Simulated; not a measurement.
Reactions of `BB[SiH](O)C=N`.

Gas-phase electronic energies from the program, PBE0-D4/def2-TZVP geometries. CCSD(T)/CBS adds triple-zeta CCSD(T) − MP2 to the extrapolated MP2 energy (def2 sets, frozen cores). This one scheme is used for every species. Functionals use def2-TZVPP. B3LYP here is the variant with VWN-RPA as its local correlation; programs differ in this. One conformer a species, not always the lowest. Close contacts that the SMILES don't draw, and that count in the energies: H···B 1.34 Å in `BB[SiH2]O`.

```json
{"reaction": "`BB[SiH](O)C=N` → `BBC=N` + `O[SiH]`", "CCSD/CBS(def2) (kcal/mol)": "43.0", "B2PLYP (kcal/mol)": "41.0", "B3LYP-D4 (kcal/mol)": "42.1"}
{"reaction": "`BB[SiH](O)C=N` + `O/C=C/[SiH3]` → `BB[SiH2]O` + `N=CC(O)=C[SiH3]`", "CCSD/CBS(def2) (kcal/mol)": "2.5", "B2PLYP (kcal/mol)": "1.8", "B3LYP-D4 (kcal/mol)": "3.4"}
{"reaction": "`BB[SiH](O)C=N` + ethylene → `BBC=C` + `N=C[SiH2]O`", "CCSD/CBS(def2) (kcal/mol)": "-5.8", "B2PLYP (kcal/mol)": "-6.3", "B3LYP-D4 (kcal/mol)": "-4.8"}
{"reaction": "`BB[SiH](O)C=N` + `[OH][AlH2]` → `BB[O][AlH2]` + `N=C[SiH2]O`", "CCSD/CBS(def2) (kcal/mol)": "-30.1", "B2PLYP (kcal/mol)": "-30.9", "B3LYP-D4 (kcal/mol)": "-29.4"}
{"reaction": "`BB[SiH](O)C=N` → `BB1OCN1[SiH3]`", "CCSD/CBS(def2) (kcal/mol)": "-34.7", "B2PLYP (kcal/mol)": "-34.0", "B3LYP-D4 (kcal/mol)": "-32.0"}
{"reaction": "`BB[SiH](O)C=N` + `F[SiH3]` → `BB[SiH2]F` + `N=C[SiH2]O`", "CCSD/CBS(def2) (kcal/mol)": "0.0", "B2PLYP (kcal/mol)": "0.1", "B3LYP-D4 (kcal/mol)": "0.4"}
{"reaction": "`BB[SiH](O)C=N` + dimethyl ether → `N=C[SiH2]O` + `BBCOC`", "CCSD/CBS(def2) (kcal/mol)": "-0.7", "B2PLYP (kcal/mol)": "-0.7", "B3LYP-D4 (kcal/mol)": "0.5"}
{"reaction": "`BB[SiH](O)C=N` + `[CH2]1[CH2][AlH]1` → `N=[CH][Al]1[CH2][CH2]1` + `BB[SiH2]O`", "CCSD/CBS(def2) (kcal/mol)": "3.4", "B2PLYP (kcal/mol)": "3.0", "B3LYP-D4 (kcal/mol)": "5.6"}
{"reaction": "`BB[SiH](O)C=N` + HCl → `BBCl` + `N=C[SiH2]O`", "CCSD/CBS(def2) (kcal/mol)": "-22.4", "B2PLYP (kcal/mol)": "-23.1", "B3LYP-D4 (kcal/mol)": "-20.9"}
{"reaction": "`BB[SiH](O)C=N` + `N=CF` → `N=CN=CF` + `BB[SiH2]O`", "CCSD/CBS(def2) (kcal/mol)": "5.3", "B2PLYP (kcal/mol)": "3.6", "B3LYP-D4 (kcal/mol)": "5.6"}
```

**Question.** Give the CCSD(T)/CBS values in the same order. (An estimate is asked.)

**Answer.** Computed: 43.8, -1.1, -5.5, -29.3, -34.1, 0.3, -0.3, 0.3, -22.1, 2.1 kcal/mol.

Largest T1 diagnostic: 0.016, for `O[SiH]`.

Wall-clock times of runs on species here (2 to 13 atoms): PBE0-D4/def2-TZVPP single point (22 runs), 0.2 to 4.2 s each; B3LYP-D4/def2-TZVPP single point (22 runs), 0.25 to 6.5 s each; PBE0-D4/def2-TZVP relaxation (22 runs), 0.65 s to 2.5 min each; CCSD(T)/def2-TZVPP single point (22 runs), 0.25 s to 16 min each; PBE0-D4/def2-TZVP vibrational analysis (20 runs), 1.5 s to 4.1 min each. They ran on 2 to 4 threads of various AMD EPYC and Arm Neoverse processors (where recorded). Some hosts were shared, and the program was a development build.
